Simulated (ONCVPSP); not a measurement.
# praseodymium: ONCV pseudisation with LDA (Perdew-Wang 92), scalar-relativistic reference atom.

Pr (Z = 59), optimised norm-conserving Vanderbilt (ONCV), made with ONCVPSP 4.0.1 (LDA (Perdew-Wang 92), scalar-relativistic). Core [Kr] 4d10 4f2, reference 5s2 5p6 5d1 6s2. Waves: 5s+6s: rc 2.55 bohr, ncon 4, nbas 6, qcut 6 1/bohr, 2 projectors; 5p: rc 1.95 bohr, ncon 4, nbas 7, qcut 3.9 1/bohr, 2 projectors, debl 2.4 Ha; 5d: rc 2.80 bohr, ncon 4, nbas 8, qcut 3 1/bohr, 3 projectors, debl 0.7 Ha. Local part: polynomial inside 1.25 bohr (lpopt 1, dvloc0 3 Ha). Core correction: polynomial model core, fcfact 0.3.

Q: Does the generator finish with these settings?

A: No. ONCVPSP 4.0.1 stopped with "test_data: must have ncon+3 <= nbas <= ncon+5, l= 0": the input breaks a rule of the program on the basis size: nbas must lie between ncon + 3 and ncon + 5.

Time and hardware: the ONCVPSP run behind this lasted 0.01 s of wall time on one thread (processor not recorded).
